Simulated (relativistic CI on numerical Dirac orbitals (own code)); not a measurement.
**Lr LVIII: sensitivity of the levels to the model**

Base calculation: Dirac-Coulomb-Breit CI, KLI orbitals optimised for each configuration, model QED, unscaled Slater integrals.

Configuration list (outside the closed core [Ar] 3d10): 4s2 4p6 4d10, 4s2 4p6 4d9 4f, 4s2 4p5 4d10 4f, 4s 4p6 4d10 4f, 4s2 4p6 4d9 5s, 4s2 4p6 4d9 5p, 4s2 4p6 4d9 5d, 4s2 4p5 4d10 5s, 4p6 4d10 4f2, 4p6 4d9 4f3, 4p5 4d10 4f3, 4p6 4d9 4f2 5s, 4p6 4d9 4f2 5p, 4p6 4d9 4f2 5d. Double excitations out of closed p, d and f shells are left out; levels of such configurations are missing from the list, as are those of other unlisted configurations, and high levels can miss mixing partners. These lack a partner that the ground configuration has and come out too high: 4s2 4p5 4d10 5s.

Variants: (1) P86 correlation estimate; (2) QED terms removed; (3) one mean potential for all configurations. Shifts of the energy above 4s2 4p6 4d10 1S_0, in eV, for the lowest level and the first level of each name with at least 55 % of one term (blank where a level changes its place among those of its configuration and J or its character, or is not in the variant):

```csv
Level,Base,Δ(1),Δ(2),Δ(3)
4s2 4p6 4d10 1S_0,0.00,0.00,0.00,0.00
4s2 4p6 4d9 4f 3P°_0,332.13,+2.52,+0.23,-0.33
4s2 4p6 4d9 4f 3P°_1,338.03,+2.52,+0.23,-0.33
4s2 4p6 4d9 4f 3F°_3,349.47,+2.52,+0.23,-0.33
4s2 4p6 4d9 4f 3H°_6,369.95,+2.52,+0.14,-0.33
4s2 4p6 4d9 4f 3F°_4,378.33,+2.52,+0.14,-0.33
4s2 4p6 4d9 4f 3G°_5,381.14,+2.52,+0.14,-0.33
4s2 4p6 4d9 4f 3D°_1,396.60,+2.52,+0.12,-0.33
4s2 4p6 4d9 4f 3H°_4,439.17,+2.52,+0.04,-0.33
4s2 4p6 4d9 4f 3G°_3,451.18,+2.52,+0.04,-0.33
4s2 4p6 4d9 4f 1P°_1,492.49,+2.52,+0.06,-0.35
4s2 4p5 4d10 4f 3D_1,752.50,+2.74,+1.19,-0.53
4s2 4p5 4d10 4f 3D_2,761.02,+2.74,+1.19,-0.53
4s2 4p5 4d10 4f 3G_5,786.16,+2.74,+1.10,-0.53
4s2 4p5 4d10 4f 3F_4,796.80,+2.74,+1.10,-0.53
4s2 4p5 4d10 4f 1D_2,798.55,+2.74,+1.10,-0.53
4s2 4p6 4d9 5s 3D_3,1027.14,+1.82,-2.21,-0.66
4s2 4p6 4d9 5s 1D_2,1029.13,+1.82,-2.21,-0.65
4s2 4p6 4d9 5s 3D_1,1125.29,+1.82,-2.41,-0.53
4s2 4p6 4d9 5s 3D_2,1126.51,+1.82,-2.41,-0.52
4s2 4p6 4d9 5p 3F°_2,1221.00,+1.99,-0.67,-0.57
4s2 4p5 4d10 4f 3G_3,1283.49,+2.74,+1.23,-0.55
```

At this charge energies of transitions that change n are usually good to better than 1 %, and those within a shell (Δn = 0) to a few per cent.

Ionisation energy from the two ground configurations alone: base 3740.96 eV; P86 correlation estimate 3743.38 eV. The NIST ASD value (theoretical) is 3741 eV.

LS names give the leading component of a level, which can be under half, so a name can repeat, a term be missing and a line seem to break the LS rules.

Timing: 4 timed runs behind this took 2.4 to 3.4 s of wall time each, on one thread of Arm Neoverse N1. The hosts were shared, so the times are rough.
